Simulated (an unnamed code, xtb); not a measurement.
Molecule: BaF, charge 0, multiplicity 2. SMILES: [F][Ba]

Atoms: Ba1, F2. Bonds: Ba1-F2.

Optimised bond lengths (Å) and angles (degrees) at several levels: GFN2-xTB with xtb; HF/def2-TZVP with the unnamed code; PBE/def2-TZVP with the unnamed code; B3LYP-D3(BJ)/def2-TZVP with the unnamed code; PBE0/def2-TZVP with the unnamed code; MP2/def2-TZVP with the unnamed code (frozen core: only the nine valence electrons are correlated, not the Ba 5s and 5p semicore).

```json
[
 {"coordinate": "Ba1-F2", "GFN2-xTB": "1.981", "HF/def2-TZVP": "2.198", "PBE/def2-TZVP": "2.157", "B3LYP-D3(BJ)/def2-TZVP": "2.168", "PBE0/def2-TZVP": "2.149", "MP2/def2-TZVP": "…"}
]
```

### Question
What belongs in the gaps?

### Answer

- Ba1-F2, MP2/def2-TZVP: 2.207
